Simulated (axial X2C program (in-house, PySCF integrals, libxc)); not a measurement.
**BrCfBr⁺: a free-ion multiplet in an axial field**

Computed with an axial X2C code built on PySCF integrals: two-component X2C with atomic mean-field Coulomb and Gaunt terms, basis Br dyall-v3z, Cf dyall-v3z (cores contracted in-house). Orbitals come from Hartree–Fock averaged over the configuration Cf f9 s0; CI then distributes these electrons over the f, s shells of Cf.

Br–Cf–Br held linear, both bonds 2.635 Å.

Question: Which level do Hund's rules give for f9, how many Ω levels does it split into, and what is its Landé factor?

Answer: S = 5/2, L = 5, J = 15/2 (6H15/2). It gives Ω = 1/2 to 15/2, 8 levels. gJ = 3/2 + [S(S+1) − L(L+1)]/[2J(J+1)] = 1.333, so g∥ = 2gJΩ.

The computed levels compare thus:

| Ω | energy (cm⁻¹) | g∥ computed | 2gJΩ |
| --- | --- | --- | --- |
| 15/2 | 0 | 19.51 | 20.00 |
| 13/2 | 1148 | 16.64 | 17.33 |
| 11/2 | 2122 | 13.88 | 14.67 |
| 9/2 | 2806 | 11.32 | 12.00 |
| 7/2 | 3167 | 8.91 | 9.33 |
| 1/2 | 3287 | 1.33 | 1.33 |
| 5/2 | 3291 | 6.48 | 6.67 |
| 3/2 | 3302 | 3.95 | 4.00 |

The 8 lowest levels are just these Ω; they span 3302 cm⁻¹, the lowest has Ω = 15/2, and the next level lies at 8107 cm⁻¹. Departures of g∥ from 2gJΩ come from intermediate coupling and from mixing with the higher-lying level J − 1 of the term. The computed g∥ is the magnitude of 2⟨Lz + ge Sz⟩.

There is no dynamic correlation: spin–orbit spacings and, for f shells, spacings inside one term are the most reliable numbers, splittings between terms come out too wide, and energies between configurations are not reliable, so the lowest level need not be the ground state of the molecule. At most 4 roots were kept for each Ω > 0 (twice that for Ω = 0) within 2.2 eV of the lowest, so higher up levels can be missing between those listed; levels with Ω > 0 are doubly degenerate and listed once, Ω = 0 levels singly. States that fill the shells left empty in the average are placed too high. The molecule was held linear; bending was not examined.

The calculation behind this (3 atoms in its input) took 13 s (wall time) on one thread of Arm Neoverse V2. The host was shared with other jobs.
